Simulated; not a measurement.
# Molecular dynamics of F₃H₅OSi₂

The input (input.yaml):

```yaml
crystal:
  periodic: [false, false, false]
  atoms:
    - { symbol: Si, position_ang: [-0.179416, 0.129687, -0.072772] }
    - { symbol: H, position_ang: [-0.179188, 0.695787, 1.511862] }
    - { symbol: F, position_ang: [1.155309, -0.722409, 0.233875] }
    - { symbol: F, position_ang: [0.009283, 1.637265, -0.612627] }
    - { symbol: F, position_ang: [-0.601674, -0.586597, -1.484701] }
    - { symbol: O, position_ang: [-1.745626, -0.347226, 0.6556] }
    - { symbol: Si, position_ang: [-3.143647, -1.202949, 0.103906] }
    - { symbol: H, position_ang: [-2.728929, -2.574573, -0.270406] }
    - { symbol: H, position_ang: [-4.064219, -1.212094, 1.267589] }
    - { symbol: H, position_ang: [-3.719787, -0.460201, -1.04053] }
    - { symbol: H, position_ang: [-1.194806, 0.210511, 1.495503] }
basis:
  gaussian: { orbitals: def2-SVP }
hamiltonian:
  xc: b3lyp
  dispersion: d4
md:
  timestep: 0.5
  n_steps: 200
  ensemble: nve
  temperature: 100.0
  initial_velocities: maxwell_boltzmann
  seed: 10921
```

Command:

```bash
$ dft run input.yaml --threads 4 --pin off --max-ram 5120MiB --backend cpu --events-out ev --progress --plain --runs-dir out
```

It starts at the highest image of a converged band. Of that band: Neighbouring images differ by up to 1.8 eV, so the band resolves the path poorly. A vibrational analysis at the climbing image gives one clearly imaginary mode, 1332i cm⁻¹: a first-order saddle point.

Output, in part (step lines, the closing report, with atoms numbered from 0):

```
md step     0: t =     0.00 fs  T =   100.0 K  F+E_penalty+E_count = -26027.14685351 eV  E_kin = 0.116334 eV  conserved = -26027.03051952 eV  (25 SCF iters)
md step     1: t =     0.50 fs  T =    99.6 K  F+E_penalty+E_count = -26027.14633357 eV  E_kin = 0.115822 eV  conserved = -26027.03051144 eV  (26 SCF iters)
md step     2: t =     1.00 fs  T =    98.4 K  F+E_penalty+E_count = -26027.14499709 eV  E_kin = 0.114504 eV  conserved = -26027.03049327 eV  (26 SCF iters)
md step     3: t =     1.50 fs  T =    96.8 K  F+E_penalty+E_count = -26027.14312178 eV  E_kin = 0.112655 eV  conserved = -26027.03046665 eV  (26 SCF iters)
md step     4: t =     2.00 fs  T =    95.1 K  F+E_penalty+E_count = -26027.14112068 eV  E_kin = 0.110687 eV  conserved = -26027.03043343 eV  (26 SCF iters)
md step     5: t =     2.50 fs  T =    93.8 K  F+E_penalty+E_count = -26027.13951143 eV  E_kin = 0.109115 eV  conserved = -26027.03039647 eV  (26 SCF iters)
md step     6: t =     3.00 fs  T =    93.3 K  F+E_penalty+E_count = -26027.13887713 eV  E_kin = 0.108520 eV  conserved = -26027.03035760 eV  (26 SCF iters)
md step     7: t =     3.50 fs  T =    94.1 K  F+E_penalty+E_count = -26027.13983228 eV  E_kin = 0.109513 eV  conserved = -26027.03031901 eV  (26 SCF iters)
[... lines left out ...]
Total energy: -26028.29690789 eV, -956.5222687518 hartree
Atom 0 at    -0.273388     0.001351    -0.267672 Å, force    -2.905163    -2.286354    -2.472464 eV/Å
Atom 1 at     4.224523     4.370801     7.000351 Å, force     1.407318     0.615731     0.037191 eV/Å
Atom 2 at     0.979085    -0.798190     0.362640 Å, force    -0.633140     1.173024     0.864009 eV/Å
Atom 3 at    -0.312477     1.598866    -0.545084 Å, force     0.256739    -0.672512     1.537227 eV/Å
Atom 4 at    -0.083141    -0.467957    -1.803804 Å, force     0.007693    -0.029711    -0.053156 eV/Å
Atom 5 at    -1.794334    -0.691292     0.137744 Å, force     3.248855     1.772794    -0.050023 eV/Å
Atom 6 at    -3.384869    -1.184710     0.244752 Å, force     0.799662    -0.203260     0.488051 eV/Å
Atom 7 at    -3.350378    -2.689036     0.209337 Å, force    -0.251413     0.319199    -0.206016 eV/Å
Atom 8 at    -3.834354    -0.752342     1.587179 Å, force    -0.313984     0.022744     0.101077 eV/Å
Atom 9 at    -4.169611    -0.521555    -0.812863 Å, force    -0.209218    -0.095905    -0.208690 eV/Å
Atom 10 at     4.967914     4.696028     7.019883 Å, force    -1.407349    -0.615749    -0.037206 eV/Å
Dipole moment:    -0.330692     0.031559     0.351943 e Å
```

The steps, from the saved trajectory:

```json
{"time (fs)": "0", "T (K)": "100", "potential energy less start (eV)": "0.000", "conserved less start (meV/atom)": "0.00"}
{"time (fs)": "3", "T (K)": "93", "potential energy less start (eV)": "0.008", "conserved less start (meV/atom)": "0.01"}
{"time (fs)": "6", "T (K)": "137", "potential energy less start (eV)": "-0.042", "conserved less start (meV/atom)": "0.03"}
{"time (fs)": "9", "T (K)": "311", "potential energy less start (eV)": "-0.246", "conserved less start (meV/atom)": "-0.02"}
{"time (fs)": "12", "T (K)": "634", "potential energy less start (eV)": "-0.622", "conserved less start (meV/atom)": "-0.02"}
{"time (fs)": "15", "T (K)": "1006", "potential energy less start (eV)": "-1.054", "conserved less start (meV/atom)": "0.00"}
{"time (fs)": "18", "T (K)": "1306", "potential energy less start (eV)": "-1.405", "conserved less start (meV/atom)": "-0.10"}
{"time (fs)": "21", "T (K)": "1497", "potential energy less start (eV)": "-1.626", "conserved less start (meV/atom)": "-0.13"}
{"time (fs)": "24", "T (K)": "1558", "potential energy less start (eV)": "-1.696", "conserved less start (meV/atom)": "-0.01"}
{"time (fs)": "27", "T (K)": "1613", "potential energy less start (eV)": "-1.760", "conserved less start (meV/atom)": "0.08"}
{"time (fs)": "30", "T (K)": "1743", "potential energy less start (eV)": "-1.911", "conserved less start (meV/atom)": "-0.01"}
{"time (fs)": "33", "T (K)": "1849", "potential energy less start (eV)": "-2.037", "conserved less start (meV/atom)": "-0.14"}
{"time (fs)": "36", "T (K)": "1789", "potential energy less start (eV)": "-1.966", "conserved less start (meV/atom)": "-0.12"}
{"time (fs)": "39", "T (K)": "1600", "potential energy less start (eV)": "-1.745", "conserved less start (meV/atom)": "0.03"}
{"time (fs)": "42", "T (K)": "1466", "potential energy less start (eV)": "-1.588", "conserved less start (meV/atom)": "0.06"}
{"time (fs)": "45", "T (K)": "1395", "potential energy less start (eV)": "-1.507", "conserved less start (meV/atom)": "-0.03"}
{"time (fs)": "48", "T (K)": "1315", "potential energy less start (eV)": "-1.415", "conserved less start (meV/atom)": "-0.11"}
{"time (fs)": "51", "T (K)": "1179", "potential energy less start (eV)": "-1.256", "conserved less start (meV/atom)": "-0.07"}
{"time (fs)": "54", "T (K)": "1027", "potential energy less start (eV)": "-1.077", "conserved less start (meV/atom)": "0.06"}
{"time (fs)": "57", "T (K)": "1019", "potential energy less start (eV)": "-1.069", "conserved less start (meV/atom)": "0.04"}
{"time (fs)": "60", "T (K)": "1157", "potential energy less start (eV)": "-1.230", "conserved less start (meV/atom)": "-0.05"}
{"time (fs)": "63", "T (K)": "1335", "potential energy less start (eV)": "-1.438", "conserved less start (meV/atom)": "-0.09"}
{"time (fs)": "66", "T (K)": "1444", "potential energy less start (eV)": "-1.564", "conserved less start (meV/atom)": "-0.04"}
{"time (fs)": "69", "T (K)": "1468", "potential energy less start (eV)": "-1.591", "conserved less start (meV/atom)": "0.05"}
{"time (fs)": "72", "T (K)": "1562", "potential energy less start (eV)": "-1.702", "conserved less start (meV/atom)": "-0.02"}
{"time (fs)": "75", "T (K)": "1718", "potential energy less start (eV)": "-1.883", "conserved less start (meV/atom)": "-0.10"}
{"time (fs)": "78", "T (K)": "1805", "potential energy less start (eV)": "-1.984", "conserved less start (meV/atom)": "-0.08"}
{"time (fs)": "81", "T (K)": "1738", "potential energy less start (eV)": "-1.906", "conserved less start (meV/atom)": "0.00"}
{"time (fs)": "84", "T (K)": "1580", "potential energy less start (eV)": "-1.721", "conserved less start (meV/atom)": "0.05"}
{"time (fs)": "87", "T (K)": "1529", "potential energy less start (eV)": "-1.664", "conserved less start (meV/atom)": "-0.07"}
{"time (fs)": "90", "T (K)": "1509", "potential energy less start (eV)": "-1.641", "conserved less start (meV/atom)": "-0.12"}
{"time (fs)": "93", "T (K)": "1391", "potential energy less start (eV)": "-1.502", "conserved less start (meV/atom)": "-0.03"}
{"time (fs)": "96", "T (K)": "1226", "potential energy less start (eV)": "-1.309", "conserved less start (meV/atom)": "0.06"}
{"time (fs)": "99", "T (K)": "1106", "potential energy less start (eV)": "-1.169", "conserved less start (meV/atom)": "0.05"}
```

The run went to its last step. The conserved energy stayed within 0.14 meV per atom of its start (net change 0.058 meV per atom), so the integration is sound. The kinetic energy rose, since the run started high on the potential surface and went downhill. It ends in pieces (F3H3OSi2 + H2), so much of that is their flight and rotation, not heat. A run of 0.1 ps of so small a system gives no equilibrium averages. The orbitals stay closed-shell, which can raise the energy where a bond breaks towards radicals; this wasn't checked here.

Between its relaxed ends the band would form Si1–O6, H2–H11 and break Si1–H2, O6–H11. These pairs go: Si1–O6 1.79 → 1.72 Å, H2–H11 1.13 → 0.81 Å, Si1–H2 1.68 → 9.60 Å, O6–H11 1.15 → 11.05 Å. In the last frame they stand as after the step (other bonds may differ from the relaxed reactants and products). It ends as F3H3OSi2 + H2. Pairs count as bonded within 1.25 times the sum of covalent radii (0.12 Å more for H–H).

Last frame:

```xyz
11
Properties=species:S:1:pos:R:3
Si -0.273 0.001 -0.268
H 4.224 4.371 7.000
F 0.979 -0.798 0.363
F -0.312 1.599 -0.545
F -0.083 -0.468 -1.804
O -1.794 -0.691 0.138
Si -3.385 -1.185 0.245
H -3.350 -2.689 0.209
H -3.834 -0.752 1.587
H -4.170 -0.522 -0.813
H 4.968 4.696 7.020
```

Run time: 5.3 min on 4 threads of Arm Neoverse V1, on a shared host, peak memory 0.28 GiB.
